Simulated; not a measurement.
Reaction (redistribution): `NB(F)Cl` + `C[SiH](F)[SiH2]F` → `FB(F)Cl` + `C[SiH](F)[SiH2]N`

Isolated molecules relaxed with PBE0-D4/def2-TZVP; ΔE leaves out vibrations. CCSD(T)/CBS adds triple-zeta CCSD(T) − MP2 to the extrapolated MP2 energy (def2 sets, frozen cores). Each species was taken in one conformer, which may not be the lowest.

`NB(F)Cl`:

Cartesian coordinates in Å:
```
N 0.581 -0.522 0.029
B -0.488 0.361 0.067
F -1.388 0.292 1.041
Cl -0.693 1.602 -1.172
H 1.279 -0.499 -0.692
H 0.710 -1.233 0.728
```

`C[SiH](F)[SiH2]F`:

```xyz
11

C     0.543   -0.516   -1.564
Si    0.596    0.615   -0.091
F     0.237    2.115   -0.554
Si   -0.985    0.008    1.547
F    -0.685   -1.515    1.976
H    -0.446   -0.520   -2.026
H     1.277   -0.213   -2.314
H     0.777   -1.538   -1.252
H     1.966    0.653    0.489
H    -0.904    0.849    2.769
H    -2.375    0.061    1.019
```

`FB(F)Cl`:

Cartesian coordinates in Å:
```
F -0.512 -1.261 0.111
B -0.031 -0.042 0.088
F 0.045 0.632 1.209
Cl 0.497 0.670 -1.409
```

`C[SiH](F)[SiH2]N`:

```xyz
13

C     1.005   -1.228   -1.160
Si   -0.739   -0.724   -0.737
F    -1.599   -2.055   -0.439
Si   -0.814    0.677    1.147
N     0.437    1.854    0.943
H     1.491   -1.736   -0.324
H     1.596   -0.344   -1.418
H     1.015   -1.900   -2.022
H    -1.364   -0.068   -1.919
H    -2.099    1.424    1.224
H    -0.722   -0.153    2.390
H     0.402    2.705    1.482
H     1.391    1.549    0.832
```

| species | MP2/def2-QZVPP energy (Eh) |
| --- | --- |
| `NB(F)Cl` | -640.32122 |
| `C[SiH](F)[SiH2]F` | -819.39932 |
| `FB(F)Cl` | -684.21781 |
| `C[SiH](F)[SiH2]N` | -775.47814 |

Task: Work out ΔE.

Result: ΔE = (-684.21781) + (-775.47814) − (-640.32122) − (-819.39932) = 0.02459 Eh = +0.67 eV. CCSD(T)/CBS gives +0.67 eV.

Task: What do rigid-rotor, harmonic-oscillator terms from PBE0-D4/def2-TZVP frequencies (298.15 K, 1 bar) make of the CCSD(T)/CBS value? (An estimate is asked.)

Result: the program gave: ΔZPE = -0.04 eV, ΔH = +0.64 eV, ΔS = 0 J/(mol·K), ΔG = +0.64 eV. Modes under 50 cm⁻¹ make the entropy rough.

Largest T1 diagnostic among the species: 0.012.

In def2-TZVPP, CCSD(T) changes the Hartree–Fock value by −0.08 eV (the triples alone add −0.02 eV) and MP2 changes it by −0.06 eV. Leaving LDA and LC-ωPBE aside and taking each functional with its dispersion term where it has one, the values, not all of them listed here, spread over 0.08 eV, from revPBE-D4 to CAM-B3LYP-D4. The D4 term adds −0.03 eV with B3LYP and −0.02 eV with PBE0; it sums over pairs of atoms, weighted by their polarisabilities, and B3LYP, whose exchange is more repulsive, gets the larger term.

B3LYP here is the variant with VWN-RPA as its local correlation; programs differ in this.

Wall times of runs on species here (4 to 13 atoms): revPBE-D4/def2-TZVPP single point (4 runs), 0.9 to 2.5 s each; PBE0-D4/def2-TZVPP single point (4 runs), 1.2 to 3.8 s each; CAM-B3LYP-D4/def2-TZVPP single point (4 runs), 1.5 to 4.2 s each; B3LYP-D4/def2-TZVPP single point (4 runs), 1.7 to 6 s each; MP2/def2-QZVPP single point (4 runs), 4.9 to 28 s each; PBE0-D4/def2-TZVP vibrational analysis (4 runs), 17 s to 3.1 min each. They ran on 2 to 4 threads of Arm Neoverse V1 (where recorded). Some hosts were shared, so the times are rough. The program was a development build.
